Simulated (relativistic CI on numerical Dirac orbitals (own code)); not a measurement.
Calculated at this level of theory: Dirac-Coulomb-Breit CI, separate exchange-only KLI orbitals for each configuration, model QED (radiative potential, 1s self-energy scaled to tabulated hydrogen-like ionisation energies up to Z = 110 and extrapolated), valence Slater integrals scaled by 0.85, P86 correlation energy added to each configuration (own radial code, finite nucleus).

CI space (outside the closed core [Rn] 5f14): 6d¹⁰7s²7p, 6d¹⁰7s²7d, 6d¹⁰7s7p², 6d¹⁰7s²6f, 6d¹⁰7s²8s, 6d¹⁰7s²7f, 6d¹⁰7p³, 6d¹⁰7s²8p, 6d¹⁰7s7p7d, 6d⁹7s²7p6f, 6d¹⁰7s²9s, 6d¹⁰7s²8d, 6d⁹7s²7p², 6d¹⁰7s7p7f, 6d¹⁰7s²9p, 6d¹⁰7s²5g, 6d¹⁰7s²10s, 6d¹⁰7s²8f, 6d¹⁰7s²9d, 6d¹⁰7s7p6f, 6d¹⁰7s7p8s, 6d¹⁰7s6f², 6d¹⁰7s6f7d, 6d¹⁰7s7p8p, 6d¹⁰7s7d², 6d¹⁰7p²6f, 6d⁹7s²7p8s, 6d¹⁰7p6f², 6d¹⁰6f²7d, 6d¹⁰6f³, 6d¹⁰6f²8s, 6d¹⁰6f²7f, 6d¹⁰6f²8p, 6d¹⁰7p7d², 6d¹⁰7d³, 6d¹⁰6f7d², 6d¹⁰7d²8s, 6d¹⁰7d²7f, 6d¹⁰7d²8p, 6d¹⁰7p7f², 6d¹⁰7d7f², 6d¹⁰6f7f², 6d¹⁰7f²8s, 6d¹⁰7f³, 6d¹⁰7f²8p, 6d¹⁰7p5g², 6d¹⁰5g²7d, 6d¹⁰5g²6f, 6d¹⁰5g²8s, 6d¹⁰5g²7f, 6d¹⁰5g²8p. Double excitations out of closed p, d and f shells are left out; levels of such configurations are missing from the list, as are those of other unlisted configurations, and high levels can miss mixing partners. These lack a partner that the ground configuration has and come out too high: 6d⁹7s²7p6f, 6d⁹7s²7p², 6d⁹7s²7p8s, 6d¹⁰7s²9s, 6d¹⁰7s²8d.

At this charge configurations can still be misplaced by up to about 7 % of their energy. Levels and lines within the n = 5 or 6 shells can be off by up to 10 % or somewhat more, and those that change n by about 2 %, since core polarisation is missing.

Outline of the computed level scheme of Og VI. Lowest level of each configuration: 6d¹⁰7s²7p ²P°1/2 at 0.0000 eV; 6d¹⁰7s7p² ⁴P1/2 at 14.3818 eV; 6d⁹7s²7p² ²D5/2 at 22.6758 eV; 6d¹⁰7s²7d ²D3/2 at 29.4452 eV; 6d¹⁰7s²6f ²F°5/2 at 29.6229 eV; 6d¹⁰7s²8s ²S1/2 at 30.0915 eV; 6d¹⁰7s²8p ²P°1/2 at 34.8324 eV; 6d¹⁰7s7p6f ⁴G5/2 at 41.4041 eV; 6d¹⁰7s7p8s ⁴P°1/2 at 42.5685 eV.

Some strong electric-dipole decays among the lowest 41 levels: 6d¹⁰7s²7d ²D3/2 → 6d¹⁰7s²7p ²P°1/2 (3.4e+10 s⁻¹); 6d⁹7s²7p² ²D3/2 → 6d¹⁰7s²7p ²P°1/2 (2.9e+10 s⁻¹); 6d¹⁰7s7p² ²P1/2 → 6d¹⁰7s²7p ²P°1/2 (2.7e+10 s⁻¹); 6d⁹7s²7p² ²S1/2 → 6d¹⁰7s²7p ²P°1/2 (2.2e+10 s⁻¹); 6d¹⁰7s7p8s ⁴P°3/2 → 6d¹⁰7s7p² ⁴P1/2 (9.6e+09 s⁻¹); 6d¹⁰7s²7d ²D5/2 → 6d¹⁰7s²7p ²P°3/2 (9.1e+09 s⁻¹); 6d¹⁰7s7p8s ⁴P°1/2 → 6d¹⁰7s7p² ⁴P3/2 (7.6e+09 s⁻¹); 6d¹⁰7s²8s ²S1/2 → 6d¹⁰7s²7p ²P°3/2 (7.2e+09 s⁻¹).

LS names give the leading component of a level, which can be under half, so a name can repeat, a term be missing and a line seem to break the LS rules.

The calculation behind this took 10 s of wall time on one thread of Arm Neoverse V1. The host was shared with other jobs, which can slow a run.
